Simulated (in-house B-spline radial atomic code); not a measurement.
**Solving the quasi-particle equation for 7s of neutral radium**

Configuration [Rn] 7s2, start PBE0; correlation leaves out the 14 deepest shells, empty levels kept to 250 hartree. Computed with a B-spline radial code for spherical atoms: all electrons, scalar-relativistic (spin-free one-electron X2C), finite nucleus, each spin shell either full or empty, empty states to l = 9 with an (l + 1/2)⁻⁴ tail; G0W0 by contour deformation at full frequency.

At the mean-field level ε = -3.749 eV the matrix elements are Σx = -6.651 eV, v_xc = -6.055 eV and Σc(ε) = -1.211 eV, and the slope of the correlation self-energy is dΣc/dω = -0.1405. The quasi-particle energy solves E = ε + Σx − v_xc + Σc(E).

Task: What does the linearised equation give?

Result: Z = 1/(1 − dΣc/dω) = 1/1.1405 = 0.8768. The first-order shift is Σx − v_xc + Σc(ε) = -6.651 − (-6.055) + (-1.211) = -1.807 eV, so E ≈ ε + Z × shift = -3.749 + 0.8768 × (-1.807) = -5.333 eV.

Task: How does that compare with the full solution and with static screening?

Result: Solving the equation at full frequency dependence gives E = -5.327 eV, where Σc = -0.983 eV and the weight is 0.862; the linearised value is off by 7 meV. Leaving Z out would give -5.556 eV. Static COHSEX puts -2.252 eV in place of Σc and gives -6.597 eV, 1.27 eV deeper. The tabulated removal energy is 5.278 eV (NIST, measured); the run leaves out spin-orbit coupling, Breit and QED terms.

Run time: the run behind this took 1.3 s of wall time on one thread of Arm Neoverse V1. The host was shared, so the time is rough.
